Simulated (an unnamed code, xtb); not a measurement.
**Ranking isomers of C4H6BFO2**

8 gas-phase structures of C4H6BFO2, from a drawn sample of its isomers (lower ones may exist). Each was relaxed with GFN2-xTB; where two conformers were screened, the lower at r2SCAN-D4/def2-SVP is listed:

A. `C=C[C@]1(F)COBO1`, a singlet
B. `C[B@-]1(F)OC=CC=[O+]1`, a singlet
C. `FCC1=CO[BH2-][O+]=C1`, a singlet
D. `C=C[C@@H]1OBO[C@H]1F`, a singlet
E. `CC1=C(F)C=[O+][BH2-]O1`, a singlet
F. `OB(O)C(F)=C1CC1`, a singlet
G. `C[B@@H-]1OC(F)=CC=[O+]1`, a singlet
H. `F[C@@H]1O[C@@]12CBOC2`, a singlet

Task: Which do you expect lowest at r2SCAN-D4/def2-SVP, and how would the others follow?

Result: Calculated order at r2SCAN-D4/def2-SVP: B (0.0), A (36.1), D (37.0), G (41.3), F (43.8), E (63.4), C (67.4), H (74.6) kcal/mol. Less than 1 kcal/mol parts A and D, so the order within that pair means little.

Energies above the lowest of each column, in kcal/mol; the last columns are at PBE-D3(BJ)/def2-SVP geometries and were run for some of them only (a dash: not run or not comparable):

```
structure  GFN2-xTB  HF/STO-3G  r2SCAN-D4/def2-SVP  PBE-D3(BJ)/def2-SVP  CCSD(T)/def2-SVP + ΔMP2/def2-TZVPP
        B       0.0        0.0                 0.0                  0.0                                 0.0
        A       2.6        4.2                36.1                 35.8                                26.6
        D       2.5        6.1                37.0                 36.5                                27.0
        G      22.9       27.9                41.3                    –                                   –
        F      29.3       49.2                43.8                    –                                   –
        E      21.1       44.7                63.4                    –                                   –
        C      26.2       50.0                67.4                    –                                   –
        H      26.3       31.1                74.6                    –                                   –
```

Every level run on B puts it lowest or level with the lowest. Flexible structures stand in one conformer each, not always the lowest. Frequencies (GFN2-xTB) were run for A, B, D alone. ΔMP2 is the change of the MP2 energy from the smaller to the larger basis.

Over these structures GFN2-xTB departs from r2SCAN-D4/def2-SVP by 13.6 kcal/mol on average once a common shift is removed. The r2SCAN-D4/def2-SVP energy: about 1.9 s on a shared host (unnamed code).

Hardware for the timed runs behind this: 4 threads of Arm Neoverse V1. The machines were shared with other jobs. The unnamed code was a development build.
